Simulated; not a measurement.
Species: the mendelevium ion Md+. Configuration: [Rn] 5f10.5 6d1.5 7s2 (fractional occupations, a model configuration). Calculated with a radial shooting solver on a logarithmic mesh with Libxc functionals: scalar-relativistic Kohn-Sham, PBE, spin-unpolarised, spherical densities, point nucleus.

Unscreened Slater integrals over Kohn-Sham orbitals (cm^-1).

| integral | value |
|---|---|
| F0(6d,6d) | 82609 |
| F2(6d,6d) | 43041 |
| F4(6d,6d) | 28349 |
| F0(6d,7s) | 70444 |
| G2(6d,7s) | 27351 |
| F0(6d,5f) | 104530 |
| F2(6d,5f) | 30617 |
| F4(6d,5f) | 15410 |
| G1(6d,5f) | 14185 |
| G3(6d,5f) | 11205 |
| G5(6d,5f) | 8604.5 |
| F0(6d,6p) | 98294 |
| F2(6d,6p) | 45154 |
| G1(6d,6p) | 48428 |
| G3(6d,6p) | 30222 |
| F0(7s,7s) | 63898 |
| F0(7s,5f) | 81078 |
| G3(7s,5f) | 4024.6 |
| F0(7s,6p) | 77853 |
| G1(7s,6p) | 8371.7 |
| F0(5f,5f) | 200140 |
| F2(5f,5f) | 100060 |
| F4(5f,5f) | 65678 |
| F6(5f,5f) | 48368 |
| F0(5f,6p) | 151490 |
| F2(5f,6p) | 64547 |
| G2(5f,6p) | 38640 |
| G4(5f,6p) | 29112 |
| F0(6p,6p) | 131640 |
| F2(6p,6p) | 71981 |

Derived for the open shells (J is the average intra-shell exchange parameter used in DFT+U). 5f: F4/F2 = 0.656, F6/F2 = 0.483, J = (286 F2 + 195 F4 + 250 F6)/6435 = 8316 cm^-1. 6d: Racah B = F2/49 - 5 F4/441 = 557.0 cm^-1, C = 35 F4/441 = 2250 cm^-1, C/B = 4.04, F4/F2 = 0.659, J = (F2 + F4)/14 = 5099 cm^-1.

Time and hardware: the calculation behind this took 0.16 s of wall time on one thread (processor not recorded).
